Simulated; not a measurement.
A set of 12 reactions (substitution), with CCSD(T)/CBS values in kJ/mol:

```tsv
reaction	ΔE
`BC(=C)O` + `SS` → `C=C(O)SS` + BH₃	54.9
`[SiH3][SiH2]SCS` + `C=C=N` → `C=C=NCS` + `[SiH3][SiH2]S`	14.3
`C=C(C)C(C)C` + `C=N` → `C=NC(=C)C` + `CCC`	2.2
`CC/C=C\CC` + `CB(O)F` → `COB(C)F` + `C/C=C\CC`	60.6
`[CH3][Mg][N](C)C` + `OC1=NCN1` → `CN1CN=C1O` + `C[N](C)[MgH]`	53.4
`NBC(N)[SiH3]` + CH₃OH → `COC(N)[SiH3]` + `BN`	63.0
`CCCCC(O)CC` + `OB(O)O` → `CCOB(O)O` + `CCCCCO`	59.4
`COC(F)CCl` + H₂Se → `COC(F)[SeH]` + `CCl`	34.0
`CC1CC=CC1` + `[CH3][Ga]([F])[SH]` → `C[S][Ga]([CH3])[F]` + `C1=CCCC1`	26.3
`O[C@H](S)[C@@H]1CO1` + CH₃SH → `CSC(O)S` + `C1CO1`	31.7
`BC(=C)O` + `O[SiH2]F` → `BC(=C)O[SiH2]F` + H₂O	10.8
`C[SiH](Cl)[SiH2][AlH2]` + CH₃NH₂ → `CNC` + `[AlH2][SiH2][SiH2]Cl`	78.3
```

Gas-phase electronic energies from the program, PBE0-D4/def2-TZVP geometries. CCSD(T)/CBS is the MP2 limit (def2-TZVPP, def2-QZVPP) plus CCSD(T) − MP2 in def2-TZVPP, frozen cores. This one scheme is used for every species. Double bonds are as drawn, so ΔE can hold a change between cis and trans. DFT in def2-TZVPP. B3LYP here is the variant with VWN-RPA as its local correlation; programs differ in this. For Ga, Mg, Se outer-core shells are correlated without core-valence functions, which leaves a few kJ/mol of doubt a bond. Scalar relativity is left out up to krypton. Each species was taken in one conformer, which may not be the lowest. Close contacts that the SMILES don't draw, and that count in the energies: Al···Cl 2.52 Å in `C[SiH](Cl)[SiH2][AlH2]`; Cl···Al 2.53 Å in `[AlH2][SiH2][SiH2]Cl`.

(1) Give the mean, mean absolute and largest difference (level minus CCSD(T)/CBS, kJ/mol) for: r2SCAN-D4, B3LYP-D4, ωB97X-V, B2PLYP, r2SCAN, B3LYP, HF/def2-TZVPP, MP2/def2-TZVPP, SCS-MP2/def2-TZVPP, CCSD(T)/def2-TZVPP, SCS-MP2/def2-QZVPP, HF/CBS(def2), MP2/CBS(def2), CCSD/CBS(def2). (Best estimate.)

The largest T1 diagnostic in the set is 0.015, for `C=C=N` (customary mark 0.02).

CCSD(T)/CBS is a level of theory with its own doubt, and the functionals carry their triple-zeta basis error, so these figures describe this set and don't rank the functionals.

## Answers

(1) The program gave:
```csv
level,mean,mean absolute,largest
r2SCAN-D4,-3.1,4.4,-13.3
B3LYP-D4,-5.5,5.9,-11.7
ωB97X-V,-3.5,4.8,-13.6
B2PLYP,-4.2,5.6,-11.7
r2SCAN,-3.4,4.8,-15.3
B3LYP,-6.5,9.6,-19.3
HF/def2-TZVPP,-6.2,11.8,-23.2
MP2/def2-TZVPP,0.2,3.0,-9.2
SCS-MP2/def2-TZVPP,-2.2,3.2,-7.6
CCSD(T)/def2-TZVPP,-0.8,2.8,-7.0
SCS-MP2/def2-QZVPP,-1.7,2.0,-4.3
HF/CBS(def2),-6.4,11.8,-24.0
MP2/CBS(def2),1.1,3.9,-9.5
CCSD/CBS(def2),0.1,1.4,4.1
```

Wall times of runs on species here (3 to 24 atoms): PBE0-D4/def2-TZVPP single point (47 runs), 0.2 to 15 s each on 2 to 4 threads, plus one NVIDIA H100 GPU for 6 of the runs; wB97X-V/def2-TZVPP single point (47 runs), 0.5 to 32 s each on 2 to 4 threads, plus one NVIDIA H100 GPU for 6 of the runs; PBE0-D4/def2-TZVP relaxation (47 runs), 0.8 to 92 s each on 2 to 4 threads, plus one NVIDIA H100 GPU for 6 of the runs; PBE0-D4/def2-TZVP vibrational analysis (30 runs), 0.8 s to 6.5 min each on 2 to 4 threads, plus one NVIDIA H100 GPU for one of the runs. They ran on various AMD EPYC, Arm Neoverse and Intel Xeon processors (where recorded). Some hosts and some GPUs were shared with other jobs. The program was a development build.
